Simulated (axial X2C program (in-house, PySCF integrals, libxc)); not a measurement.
# Spin–orbit effects down a group: molecules with Li (ions), PBE0

Calculated with an in-house all-electron X2C program for linear molecules (integrals from PySCF), spin-free (one-electron X2C) or two-component (2c: spin–orbit coupling with atomic mean-field Coulomb and Gaunt terms, which also bring small scalar terms), in Dyall basis sets with cores contracted in-house; open shells are unrestricted.

Basis sets: At dyall-cv3z, Br dyall-cv3z, F dyall-av3z, I dyall-cv3z, Li dyall-cv3z.

```tsv
molecule	spin-free state	Re (Å)	ωe (cm⁻¹)	De (eV)	2c state	Re 2c (Å)	ωe 2c (cm⁻¹)	De 2c (eV)
LiF⁺	M_S = 1/2, Λ = 1	2.025	307.3	0.12	Ω = 3/2	2.025	307.3	0.13
LiBr⁺	M_S = 1/2, Λ = 1	2.511	306.9	0.58	Ω = 3/2	2.512	306.9	0.64
LiI⁺	M_S = 1/2, Λ = 1	2.706	299.7	0.70	Ω = 3/2	2.709	299.0	0.75
LiAt⁺	M_S = 1/2, Λ = 1	2.784	293.1	0.77	Ω = 3/2	2.811	284.8	0.84
```

Fragments in 2c: F + Li+, Br + Li+, I + Li+, At + Li+. Each entry is the lowest single determinant of a limited PBE0 search at one distance. De goes to single-determinant-based atoms at the same level (for ions the charge split of lowest energy) and is withheld (n/a) where an atom does not fit its ground term or J level. Main or longest-lived isotopes. One determinant is a doubtful description, or other states lie close, for LiF⁺; these need not be ground states, and all values refer to the states named. Some light 2c atoms are not at their ground J level, so De misses part of their lowering (0.04 eV or less). The functionals have no current term, which raises determinants with orbital currents. Where the atoms have a lower orbital projection than the molecule, De at mean-field level may be about a tenth of an eV too small.

Timing: 8 timed runs behind this (inputs of 2 atoms) needed 0.69 to 8.4 s of wall time each (median 2.2 s), on one thread of various AMD EPYC and Arm Neoverse processors. The hosts were shared with other jobs.
